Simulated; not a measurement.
Two structures of C2H8AlClO, closed shell, reached by relaxing down either side of one saddle point (PBE0-D4/def2-TZVP). Energies are electronic, without zero-point energy. Program: an electronic-structure code. Basis: def2-TZVPP and def2-QZVPP. Cores are frozen in the correlated methods. Extrapolation: Hartree–Fock as exp(−7.88 √X), correlation as X^−2.97. First:

```json
{"atom": "Al1", "x (Å)": "0.2295", "y (Å)": "-0.2353", "z (Å)": "0.2741"}
{"atom": "C2", "x (Å)": "-0.0204", "y (Å)": "1.6464", "z (Å)": "0.7553"}
{"atom": "C3", "x (Å)": "-1.2394", "y (Å)": "-1.5080", "z (Å)": "0.1338"}
{"atom": "Cl4", "x (Å)": "2.1147", "y (Å)": "-1.0999", "z (Å)": "0.9208"}
{"atom": "H5", "x (Å)": "1.0499", "y (Å)": "0.8844", "z (Å)": "-1.8656"}
{"atom": "O6", "x (Å)": "0.9291", "y (Å)": "-0.0364", "z (Å)": "-1.6064"}
{"atom": "H7", "x (Å)": "0.9002", "y (Å)": "2.2336", "z (Å)": "0.6741"}
{"atom": "H8", "x (Å)": "-0.3525", "y (Å)": "1.7354", "z (Å)": "1.7948"}
{"atom": "H9", "x (Å)": "-0.7881", "y (Å)": "2.1352", "z (Å)": "0.1445"}
{"atom": "H10", "x (Å)": "-0.9317", "y (Å)": "-2.4342", "z (Å)": "-0.3599"}
{"atom": "H11", "x (Å)": "-1.6155", "y (Å)": "-1.7837", "z (Å)": "1.1242"}
{"atom": "H12", "x (Å)": "-2.0847", "y (Å)": "-1.0960", "z (Å)": "-0.4268"}
{"atom": "H13", "x (Å)": "1.8088", "y (Å)": "-0.4414", "z (Å)": "-1.5628"}
```

Second:

Al1  (0.651, -1.018, -0.233)
C2  (-0.030, 1.883, 0.461)
C3  (-1.210, -1.446, 0.049)
Cl4  (2.084, -1.291, 1.292)
H5  (0.231, 1.595, -0.560)
O6  (1.218, -0.603, -1.773)
H7  (0.273, 2.920, 0.608)
H8  (0.500, 1.273, 1.198)
H9  (-1.104, 1.786, 0.609)
H10  (-1.370, -2.525, -0.039)
H11  (-1.543, -1.150, 1.047)
H12  (-1.845, -0.956, -0.693)
H13  (2.144, -0.467, -1.966)
(Å)

(1) Which bonds change from the first to the second?

(2) Give the saddle point's structure and its height above each. (Judge from chemistry; the value comes from the calculation.)

T1 diagnostic: at most 0.010.

Answers

(1) C₂H₆AlCl ([CH3][Al]([CH3])[Cl]) + H₂O → CH₄AlClO ([CH3][Al]([OH])[Cl]) + CH₄; bonds formed: C2–H5; dative contacts that become bonds: Al1–O6; bonds broken: Al1–C2, H5–O6.

(2) Computed: 0.871 eV above the first and 1.546 eV above the second (CCSD(T) at an estimated basis limit (MP2 extrapolated from triple and quadruple zeta, plus CCSD(T) − MP2 in triple zeta)).
```xyz
13
angstrom
Al 0.3620 -0.5012 0.0944
C 0.1029 1.5721 0.3884
C -1.2895 -1.5093 0.1361
Cl 2.0458 -1.1878 1.2001
H 0.7278 0.9975 -0.8200
O 0.9883 0.0854 -1.5537
H 0.7477 2.4397 0.2110
H 0.1919 1.4078 1.4719
H -0.9263 1.8656 0.1747
H -1.1222 -2.5436 -0.1781
H -1.7104 -1.5447 1.1450
H -2.0451 -1.0777 -0.5258
H 1.9271 -0.0039 -1.7440
```

The step is the kind of ligand exchange by which a precursor binds to a hydroxyl group, or is hydrolysed, in atomic layer deposition of oxides.

Labels in which every atom is bracketed show which atoms are joined, not bond orders.

For scale, one of the runs: CCSD(T)/def2-TZVPP, 289 basis functions, launched by `dft run in.yaml --threads 8 --pin off --events-out ev --progress --plain --max-ram 19148MiB`. Time: 2.3 min of wall clock on 8 CPU threads of an Arm Neoverse V1; the host was shared. Peak host memory: 8.8 GiB.
